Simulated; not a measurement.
Species: At I. Configuration: [Hg] 6p4 7f1 (not the ground configuration).

Calculated with a radial shooting solver on a logarithmic mesh with Libxc functionals: Dirac Kohn-Sham, PBE, spin-unpolarised, spherical densities, finite nucleus; open shells are shared between the two j in proportion to 2j + 1; Fermi nuclear charge, rms radius 5.5391 fm.

Energy parts (eV):
part                       energy
total                  -623661.99
kinetic                 735258.35
electron-nucleus      -1585272.49
Hartree                 237653.46
exchange-correlation    -11301.31

Orbitals (lengths in bohr, moments of r in powers of bohr):
| orbital | occ. | eigenvalue (eV) | <r> | small-component weight |
|---|---|---|---|---|
| 1s1/2 | 2 | -95679.34 | 0.01529 | 1.06e-01 |
| 2s1/2 | 2 | -17337.19 | 0.06359 | 2.46e-02 |
| 2p1/2 | 2 | -16681.87 | 0.05196 | 2.48e-02 |
| 2p3/2 | 4 | -14082.17 | 0.06126 | 2.15e-02 |
| 3s1/2 | 2 | -4235.513 | 0.1653 | 8.34e-03 |
| 3p1/2 | 2 | -3936.605 | 0.1559 | 8.30e-03 |
| 3p3/2 | 4 | -3350.569 | 0.1728 | 7.36e-03 |
| 3d3/2 | 4 | -2860.674 | 0.1498 | 7.25e-03 |
| 3d5/2 | 6 | -2737.424 | 0.1548 | 7.00e-03 |
| 4s1/2 | 2 | -1003.517 | 0.3632 | 2.92e-03 |
| 4p1/2 | 2 | -871.9618 | 0.3632 | 2.82e-03 |
| 4p3/2 | 4 | -725.6182 | 0.3983 | 2.46e-03 |
| 4d3/2 | 4 | -511.5866 | 0.4000 | 2.26e-03 |
| 4d5/2 | 6 | -484.2921 | 0.4110 | 2.17e-03 |
| 4f5/2 | 6 | -205.4175 | 0.4149 | 1.81e-03 |
| 4f7/2 | 8 | -198.9234 | 0.4208 | 1.78e-03 |
| 5s1/2 | 2 | -193.6771 | 0.7896 | 8.35e-04 |
| 5p1/2 | 2 | -146.6343 | 0.8349 | 7.46e-04 |
| 5p3/2 | 4 | -116.8355 | 0.9204 | 6.29e-04 |
| 5d3/2 | 4 | -49.8075 | 1.101 | 4.42e-04 |
| 5d5/2 | 6 | -45.8855 | 1.138 | 4.16e-04 |
| 6s1/2 | 2 | -26.8099 | 1.925 | 1.55e-04 |
| 6p1/2 | 1.33333 | -16.0295 | 2.271 | 1.09e-04 |
| 6p3/2 | 2.66667 | -12.6737 | 2.568 | 8.46e-05 |
| 7f5/2 | 0.428571 | -0.2881 | 42.96 | 5.92e-07 |
| 7f7/2 | 0.571429 | -0.2880 | 42.93 | 5.91e-07 |

The highest occupied level is 7f7/2 at -0.288 eV. The density falls to 0.001 e/bohr^3 at r = 4.34 bohr. The electron density at the nucleus is 3.503e+06 e/bohr^3. Summed over all electrons, <r^2> = 2163 bohr^2, which gives a Langevin (diamagnetic) susceptibility term of -1.71e+03 x 10^-6 cm^3/mol.

Timing: the run behind this needed 0.27 s (wall time) on one thread (processor not recorded).
